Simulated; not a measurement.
Results of a calculation; reference values are marked as such.
Species: the caesium ion Cs4+. Configuration: [Kr] 4d10 5s1 5p3 4f1 (not the ground configuration).

Level of theory: Dirac Kohn-Sham, PBEsol, spin-unpolarised, spherical densities, point nucleus; open shells fill j = l - 1/2 first (a radial shooting solver on a logarithmic mesh with Libxc functionals).

Energy parts (Ry):
total: -15563.9878
kinetic: 16574.4791
electron-nucleus: -37702.3506
Hartree: 5940.3914
exchange-correlation: -376.5077

Orbitals (lengths in bohr, moments of r in powers of bohr):
orbital  occ.  eigenvalue (Ry)      <r>   <1/r>
1s1/2       2        -2631.106  0.02612   59.39
2s1/2       2        -415.1852   0.1117   13.92
2p1/2       2        -390.8296  0.09404   13.90
2p3/2       4        -364.9521  0.09993   12.73
3s1/2       2        -88.66860   0.2988   4.988
3p1/2       2        -78.49285   0.2887   4.900
3p3/2       4        -73.53189   0.3005   4.611
3d3/2       4        -55.64155   0.2713   4.471
3d5/2       6        -54.58738   0.2750   4.397
4s1/2       2        -19.13304   0.6953   2.034
4p1/2       2        -15.48317   0.7212   1.927
4p3/2       4        -14.47089   0.7489   1.832
4d3/2       4         -8.53478   0.8304   1.598
4d5/2       6         -8.36682   0.8407   1.575
5s1/2       1         -4.79538    1.650  0.8008
5p1/2       2         -3.81031    1.826  0.7165
5p3/2       1         -3.65357    1.888  0.6888
5d3/2       0         -2.27416    2.420  0.5315
5d5/2       0         -2.25404    2.441  0.5266
4f5/2       1         -2.16921    1.437  0.9308
4f7/2       0         -2.15850    1.447  0.9238
6s1/2       0         -1.94580    3.390  0.3873

The highest occupied level is 4f5/2 at -29.514 eV. The configuration is held as typed, so some empty levels lie below it. The density falls to 0.001 e/bohr^3 at r = 3.46 bohr. Summed over all electrons, <r^2> = 31.93 bohr^2, which gives a Langevin (diamagnetic) susceptibility term of -25.3 x 10^-6 cm^3/mol.

The calculation behind this needed 0.16 s (wall time) on one thread (processor not recorded).
